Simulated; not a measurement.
The numbers below are computed, except where a source is named.
Coulomb parameter of the 6d shell of the dubnium ion Db2+ in the model configuration [Rn] 5f14 6d1.5 7s1.5, as a second difference U = [E(n + 0.5) + E(n - 0.5) - 2 E(n)] / (0.5)^2 with all orbitals relaxed. "Bare": the charge of the atom changes with n. "Screened": the 7s shell takes up the change at fixed total charge, which measures U(6d,6d) + U(7s,7s) - 2 U(6d,7s). Level of theory: Dirac Kohn-Sham, PBE, spin-unpolarised, spherical densities, finite nucleus; open shells are shared between the two j in proportion to 2j + 1; Fermi nuclear charge, rms radius 5.96 fm (estimated from 0.836 A^(1/3) + 0.57 fm) (a radial shooting solver on a logarithmic mesh with Libxc functionals).

| case | configuration | E - E(n) (eV) |
|---|---|---|
| start | [Rn] 5f14 6d1.5 7s1.5 | 0.000 |
| bare +0.5 | [Rn] 5f14 6d2 7s1.5 | -8.436 |
| bare -0.5 | [Rn] 5f14 6d1 7s1.5 | 10.835 |
| screened +0.5 | [Rn] 5f14 6d2 7s1 | 0.949 |
| screened -0.5 | [Rn] 5f14 6d1 7s2 | -0.862 |

U(bare) = 9.594 eV, U(screened by 7s) = 0.347 eV.

Cost: 5 timed runs behind this took 0.28 to 0.3 s of wall time each (median 0.29 s), on one thread of Arm Neoverse N1. The hosts were shared with other jobs.
